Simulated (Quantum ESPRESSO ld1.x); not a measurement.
The numbers below are computed, except where a source is named.
The uranium ion U2+, 90 electrons, occupied as [Rn] 5f4 (the NIST ground configuration). Level of theory: scalar-relativistic Kohn-Sham, PBEsol, spin-unpolarised, spherical densities, point nucleus (ld1.x of Quantum ESPRESSO 7.5).

Unscreened Slater integrals over Kohn-Sham orbitals (hartree). Empty in this configuration: 6d, 7s.

\begin{tabular}{lr}
integral & value \\ \hline
F0(6d,6d) & 0.31737 \\
F2(6d,6d) & 0.16883 \\
F4(6d,6d) & 0.11232 \\
F0(6d,5f) & 0.38296 \\
F2(6d,5f) & 0.13797 \\
F4(6d,5f) & 0.077139 \\
G1(6d,5f) & 0.10065 \\
G3(6d,5f) & 0.070715 \\
G5(6d,5f) & 0.051976 \\
F0(6d,7s) & 0.27432 \\
G2(6d,7s) & 0.10663 \\
F0(6d,6p) & 0.37276 \\
F2(6d,6p) & 0.17325 \\
G1(6d,6p) & 0.18394 \\
G3(6d,6p) & 0.11540 \\
F0(6d,6s) & 0.38827 \\
G2(6d,6s) & 0.086309 \\
F0(5f,5f) & 0.59911 \\
F2(5f,5f) & 0.28792 \\
F4(5f,5f) & 0.18435 \\
F6(5f,5f) & 0.13401 \\
F0(5f,7s) & 0.30906 \\
G3(5f,7s) & 0.028675 \\
F0(5f,6p) & 0.52653 \\
F2(5f,6p) & 0.24557 \\
G2(5f,6p) & 0.18459 \\
G4(5f,6p) & 0.13197 \\
F0(5f,6s) & 0.59823 \\
G3(5f,6s) & 0.20153 \\
F0(7s,7s) & 0.25025 \\
F0(7s,6p) & 0.30235 \\
G1(7s,6p) & 0.033769 \\
F0(7s,6s) & 0.31064 \\
G0(7s,6s) & 0.014359 \\
F0(6p,6p) & 0.49021 \\
F2(6p,6p) & 0.26813 \\
F0(6p,6s) & 0.53640 \\
G1(6p,6s) & 0.33322 \\
F0(6s,6s) & 0.60568 \\
\end{tabular}

Derived for the open shells (J is the average intra-shell exchange parameter used in DFT+U). 5f: F4/F2 = 0.640, F6/F2 = 0.465, J = (286 F2 + 195 F4 + 250 F6)/6435 = 0.02359 hartree.

The run behind this needed 2 s (wall time) on one thread (processor not recorded).
